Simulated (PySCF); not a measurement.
## Spin–spin couplings to the heavy atom in `C#C[SiH2][Te]C`, C3H6SiTe

Cartesian coordinates in Å; atom numbers follow the order of the lines, from 1:
```xyz
11

C    -0.2462    0.2761    2.6124
C     0.4899    0.3155    1.6433
Si    1.5512    0.3524    0.1482
Te    0.7329   -1.3163   -1.5117
C    -1.2706   -0.4949   -1.4787
H    -0.8852    0.2417    3.4772
H     2.9516   -0.0171    0.5023
H     1.5143    1.7398   -0.4019
H    -1.8923   -1.1473   -2.1045
H    -1.2651    0.5226   -1.8879
H    -1.6406   -0.4989   -0.4460
```

[PySCF 2.14.0: indirect couplings; PBE0/pcJ-1 (dyall-v2z on Te, pcJ-1 with s functions decontracted on Si), gas phase, Gaussian nuclear model, structure from PBE0-D3(BJ)/def2-SVP]

Non-relativistic values:
```json
{"coupling": "1J(125Te,29Si)", "atoms": "Te4 – Si3", "J (Hz)": "-332.6"}
{"coupling": "1J(125Te,13C)", "atoms": "Te4 – C5", "J (Hz)": "124.8"}
{"coupling": "2J(125Te,13C)", "atoms": "Te4 – C2", "J (Hz)": "3.5"}
{"coupling": "2J(125Te,1H)", "atoms": "Te4 – H7/H8", "J (Hz)": "-50.9"}
{"coupling": "2J(125Te,1H)", "atoms": "Te4 – H9/H10/H11", "J (Hz)": "-22.3"}
{"coupling": "3J(125Te,13C)", "atoms": "Te4 – C1", "J (Hz)": "5.6"}
{"coupling": "4J(125Te,1H)", "atoms": "Te4 – H6", "J (Hz)": "0.5"}
```

Question: What do two-component X2C with spin–orbit coupling give?

Answer: 
| coupling | atoms | with spin–orbit (Hz) |
| --- | --- | --- |
| 1J(125Te,29Si) | Te4 – Si3 | -490.6 |
| 1J(125Te,13C) | Te4 – C5 | 186.0 |
| 2J(125Te,13C) | Te4 – C2 | 13.8 |
| 2J(125Te,1H) | Te4 – H7/H8 | -51.4 |
| 2J(125Te,1H) | Te4 – H9/H10/H11 | -33.7 |
| 3J(125Te,13C) | Te4 – C1 | 10.5 |
| 4J(125Te,1H) | Te4 – H6 | -1.1 |

The largest listed coupling, 1J(125Te,29Si), ends at 1.48 times its non-relativistic value. Couplings to Si carry a basis uncertainty of about 7 % in this double-zeta set. Equivalent partners are averaged, as under fast rotation. In the static structure 2J(125Te,1H) spreads over -113.0, 10.2 Hz. In the static structure 2J(125Te,1H) spreads over -94.7, -1.6, -4.8 Hz.

Cost: of two timed runs behind this (inputs of 11 atoms), the shorter took 3.1 min of wall time and the longer 4.5 min, on one thread of Arm Neoverse V1. The hosts were shared, so the times are rough.
